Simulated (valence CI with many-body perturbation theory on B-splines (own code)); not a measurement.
Energy levels of Bk25+

Computed by valence CI with perturbative core correlation (CI+MBPT): four valence electrons over a frozen Dirac-Fock core [Xe] 4f14, a basis of 9 s, 9 p, 10 d, 8 f, 5 g, 3 h, 1 i functions for each j, with the one-electron correlation potential Σ1 (screened to all orders), the two-electron term Σ2, the three-electron term Σ3, Breit, model QED; selected single and double excitations, second order for the rest (own B-spline code, finite nucleus).

No measured spectrum was set against this ion. As an estimate, terms of the open shell hold to 2 to 4 % of their energy, and close levels can change places. Only levels of the ground parity were solved; by the run's estimate the other parity begins above the list, which can be wrong where configurations are misplaced.

Levels 1 to 34 of 34, with energies above the lowest level, (5d3/2^4) J=0. "Leading %" is the weight of the configuration and term that name the level; weights of strongly mixed levels are sums over their largest components and can fall short. In the jj column 3d3/2^4 stands for four electrons in 3d with j = 3/2. Lifetimes count E1, E2, E3, M1 and M2 decay at the calculated energies, and are blank where another channel may lead or the interval is too uncertain; long ones can be off by a factor of two.

```tsv
No.	Configuration	Term	J	E (cm⁻¹)	Leading %	Leading jj	Lifetime	Second component
1	5d4	3P	0	0	59	5d3/2^4 (98 %)		27 % 5d4 5D
2	5d4	5D	1	104010	59	5d3/2^3 5d5/2 (98 %)	35.2 μs	41 % 5d4 3P
3	5d4	3F	4	129620	28	5d3/2^3 5d5/2 (98 %)		24 % 5d4 3H
4	5d4	5D	2	132380	36	5d3/2^3 5d5/2 (93 %)	2.29 ms	18 % 5d4 3D
5	5d4	3F	3	139040	30	5d3/2^3 5d5/2 (95 %)	92.6 ms	20 % 5d4 3G
6	5d4	5D	0	226250	66	5d3/2^2 5d5/2^2 (98 %)	13.4 μs	22 % 5d4 1S
7	5d4	5D	2	227490	51	5d3/2^2 5d5/2^2 (94 %)	19.5 μs	15 % 5d4 3F
8	5d4	3H	4	233110	40	5d3/2^2 5d5/2^2 (98 %)	34.5 μs	36 % 5d4 5D
9	5d4	5D	3	235100	49	5d3/2^2 5d5/2^2 (94 %)	34.5 μs	32 % 5d4 3G
10	5d4	3H	5	244940	67	5d3/2^2 5d5/2^2 (100 %)	66.6 μs	33 % 5d4 3G
11	5d4	3D	1	251710	41	5d3/2^2 5d5/2^2 (96 %)	33.2 μs	41 % 5d4 3P
12	5d4	1I	6	252430	53	5d3/2^2 5d5/2^2 (99 %)	66.0 ms	47 % 5d4 3H
13	5d4	3F	3	259120	45	5d3/2^2 5d5/2^2 (97 %)	49.2 μs	23 % 5d4 3D
14	5d4	3G	4	261360	54	5d3/2^2 5d5/2^2 (98 %)	154 μs	39 % 5d4 1G
15	5d4	3F	2	263120	33	5d3/2^2 5d5/2^2 (97 %)	107 μs	30 % 5d4 3D
16	5d4	3F	2	287500	50	5d3/2^2 5d5/2^2 (97 %)	24.7 μs	29 % 5d4 3P
17	5d4	3F	4	295930	65	5d3/2^2 5d5/2^2 (96 %)	87.9 μs	27 % 5d4 1G
18	5d4	1D	2	318560	42	5d3/2^2 5d5/2^2 (94 %)	305 μs	30 % 5d4 3P
19	5d4	3P	0	347380	57	5d3/2^2 5d5/2^2 (82 %)	54.8 μs	42 % 5d4 1S
20	5d4	5D	4	356550	37	5d3/2 5d5/2^3 (95 %)	15.2 μs	23 % 5d4 3H
21	5d4	3F	3	358170	42	5d3/2 5d5/2^3 (97 %)	13.5 μs	30 % 5d4 5D
22	5d4	3D	1	367680	50	5d3/2 5d5/2^3 (97 %)	10.7 μs	28 % 5d4 3P
23	5d4	3G	5	371320	67	5d3/2 5d5/2^3 (100 %)	27.5 μs	33 % 5d4 3H
24	5d4	3H	6	373890	53	5d3/2 5d5/2^3 (99 %)	32.1 μs	47 % 5d4 1I
25	5d4	3F	2	385500	46	5d3/2 5d5/2^3 (96 %)	16.6 μs	38 % 5d4 3P
26	5d4	3D	3	389860	36	5d3/2 5d5/2^3 (98 %)	22.4 μs	32 % 5d4 1F
27	5d4	1S	0	404770	76	5d3/2 5d5/2^3 (80 %)	29.3 μs	19 % 5d4 3P
28	5d4	3P	1	415610	89	5d3/2 5d5/2^3 (98 %)	18.5 μs	8 % 5d4 3D
29	5d4	3F	3	416560	64	5d3/2 5d5/2^3 (99 %)	26.6 μs	32 % 5d4 1F
30	5d4	1G	4	419800	65	5d3/2 5d5/2^3 (97 %)	22.2 μs	23 % 5d4 3F
31	5d4	1D	2	425430	60	5d3/2 5d5/2^3 (90 %)	25.1 μs	26 % 5d4 3P
32	5d4	3F	4	498440	46	5d5/2^4 (98 %)	10.3 μs	21 % 5d4 1G
33	5d4	1D	2	516550	34	5d5/2^4 (94 %)	9.98 μs	24 % 5d4 3D
34	5d4	3P	0	564590	52	5d5/2^4 (92 %)	7.86 μs	45 % 5d4 1S
```

The ionisation energy to 5d3 4F_3/2 of the next ion comes out as 702.02 eV (NIST: 700 ± 4 eV (theoretical)). All 34 levels together are meant to be complete up to 587180 cm⁻¹.

The run behind this took 4.9 min on one thread of AMD EPYC 7R43 (Zen 3). The host was shared with other jobs.
